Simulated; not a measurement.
M(NCMe)Cl with several metals: PBE-D4/def2-TZVPD single points on relaxed structures, gas phase. Core potentials for Ag, Au, no spin–orbit coupling. A negative affinity means that the extra electron isn't bound at that geometry and level; within about 0.2 eV of zero the sign isn't settled. Binding counts from free atoms in the multiplicity of their measured ground term, without zero-point energy. Names give formal oxidation states. The structures are stationary points that may keep the symmetry of their start. Remarks come from the PBE and PBE0 runs and from stability tests at other levels; not every state was tested. A HOMO above zero means that the electron is unbound at that level and held by the basis, or that self-interaction error raises the level; the energy of removing that electron tells which.

```csv
species,atoms,state,geometry,HOMO (eV),LUMO (eV),gap (eV),vertical EA (eV),binding per atom (eV),point group (within 0.1 Å),remarks
Ag(NCMe)Cl (C2H3AgClN),8,singlet,PBE0-D4/def2-SVP,-5.56,-1.99,3.58,-0.04,4.02,–,HOMO above zero (-1 doublet)
Cu(NCMe)Cl (C2H3ClCuN),8,singlet,B3LYP-D4/def2-SVP,-5.46,-2.00,3.46,-0.14,4.17,C3v,HOMO above zero (-1 doublet)
```

(1) Estimate the rows for Au(NCMe)Cl (C2H3AuClN) (singlet, PBE0-D4/def2-SVP geometry).

(1) 
| species | atoms | state | geometry | HOMO (eV) | LUMO (eV) | gap (eV) | vertical EA (eV) | binding per atom (eV) | point group (within 0.1 Å) | remarks |
| --- | --- | --- | --- | --- | --- | --- | --- | --- | --- | --- |
| Au(NCMe)Cl (C2H3AuClN) | 8 | singlet | PBE0-D4/def2-SVP | -5.86 | -1.93 | 3.92 | -0.16 | 4.08 | – | HOMO above zero (-1 doublet) |

The gap (eV) runs from 3.46 (Cu(NCMe)Cl) to 3.92 (Au(NCMe)Cl). The vertical EA (eV) runs from -0.16 (Au(NCMe)Cl) to -0.04 (Ag(NCMe)Cl).

Wall times with 8 atoms in the input, where recorded: PBE0-D4/def2-TZVP single point (3 runs), 1.8 to 2.5 s each; PBE-D4/def2-TZVPD single point (6 runs), 2 to 22 s each; PBE0-D4/def2-SVP relaxation (2 runs), 7.5 to 8.5 s each; B3LYP-D4/def2-SVP relaxation, 11 s. They ran on 4 threads of Arm Neoverse V1 or Arm Neoverse V2. Launch command: `dft run in.yaml --threads 4 --pin off --events-out ev --progress --plain --max-ram 3916MiB`. The times give a sense of scale, and aren't a controlled comparison. The hosts were shared, so the times are rough. The program was a development build.
